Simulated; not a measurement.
A set of 12 reactions (hydrogenolysis), with CCSD(T)/CBS values in kJ/mol:

```tsv
reaction	ΔE
`CCCCCCCCCC#N` + H₂ → `CCCCC#N` + `CCCCC`	-76.5
`C[Se][GaH][F]` + H₂ → `C[Se][GaH2]` + H–F	70.7
`BO[SiH](C)Br` + H₂ → `BO[SiH2]C` + HBr	90.3
`Cc1ccncc1` + H₂ → `c1ccncc1` + CH₄	-54.9
`OC[CH2][InH2]` + H₂ → `[CH3][InH2]` + CH₃OH	-25.5
`CO/C(C)=C\F` + H₂ → `C=C(C)OC` + H–F	-128.3
`[NH2][In]([Cl])[O][SiH3]` + H₂ → `[NH2][InH][Cl]` + `O[SiH3]`	22.7
`C/C(=C/F)CO` + H₂ → `C=C(C)CO` + H–F	-102.8
`FC#[C][AlH2]` + H₂ → `C#[C][AlH2]` + H–F	-155.9
`C=NC(C)(O)F` + H₂ → `C=NC(C)O` + H–F	-54.4
`[CH3][GaH][NH2]` + H₂ → `[NH2][GaH2]` + CH₄	-30.1
`NCB(O)[SeH]` + H₂ → `NCBO` + H₂Se	25.4
```

Gas-phase electronic energies from the program, PBE0-D4/def2-TZVP geometries. CCSD(T)/CBS adds triple-zeta CCSD(T) − MP2 to the extrapolated MP2 energy (def2 sets, frozen cores). This one scheme is used for every species. Double bonds are as drawn, so ΔE can hold a change between cis and trans. Functionals use def2-TZVPP. def2 core potentials past Kr. For Br, Ga, In, Se outer-core shells are correlated without core-valence functions, which leaves a few kJ/mol of doubt a bond. Scalar relativity is left out up to krypton. Each species was taken in one conformer, which may not be the lowest. Close contacts that the SMILES don't draw, and that count in the energies: In···O 2.48 Å in `OC[CH2][InH2]`.

(1) Give the mean, mean absolute and largest difference (level minus CCSD(T)/CBS, kJ/mol) for: PBE-D4, r2SCAN-D4, ωB97X-V, ωB97M-V, r2SCAN, PBE0, HF/def2-TZVPP, SCS-MP2/def2-TZVPP, HF/def2-QZVPP, MP2/def2-QZVPP, SCS-MP2/def2-QZVPP, HF/CBS(def2), MP2/CBS(def2), CCSD/CBS(def2). (Best estimate.)

The largest T1 diagnostic in the set is 0.014, for `[NH2][In]([Cl])[O][SiH3]` (customary mark 0.02).

CCSD(T)/CBS is a level of theory with its own doubt, and the functionals carry their triple-zeta basis error, so these figures describe this set and don't rank the functionals.

Results:

(1) The program gave:
```
             level   mean  mean absolute  largest
            PBE-D4    5.8            9.8     31.6
         r2SCAN-D4    6.8           10.4     26.4
           ωB97X-V    2.9            9.9     20.2
           ωB97M-V    2.0            8.1     16.1
            r2SCAN    5.3           11.0     26.3
              PBE0   -4.0           11.5    -22.1
     HF/def2-TZVPP  -15.9           17.5    -46.5
SCS-MP2/def2-TZVPP   -0.4            3.0      7.9
     HF/def2-QZVPP  -16.0           17.6    -46.7
    MP2/def2-QZVPP    2.3            5.0      8.0
SCS-MP2/def2-QZVPP   -0.4            2.2      7.0
      HF/CBS(def2)  -16.1           17.6    -46.7
     MP2/CBS(def2)    2.5            6.3     11.4
    CCSD/CBS(def2)   -4.4            4.4     -7.8
```

Wall-clock times of runs on species here (2 to 30 atoms): PBE-D4/def2-TZVPP single point (32 runs), 0.1 to 17 s each on 2 to 4 threads, plus one NVIDIA H100 GPU for 4 of the runs; B97M-V/def2-TZVPP single point (25 runs), 0.15 to 15 s each on 2 to 4 threads, plus one NVIDIA H100 GPU for 3 of the runs; MP2/def2-QZVPP single point (24 runs), 3.8 to 44 s each on 2 to 4 threads, plus one NVIDIA H100 GPU for 4 of the runs; PBE0-D4/def2-TZVP vibrational analysis (24 runs), 0.15 s to 4.3 min each on 2 to 4 threads, plus one NVIDIA H100 GPU for 2 of the runs. They ran on various AMD EPYC, Arm Neoverse and Intel Xeon processors (where recorded). Some hosts and some GPUs were shared, and the program was a development build.
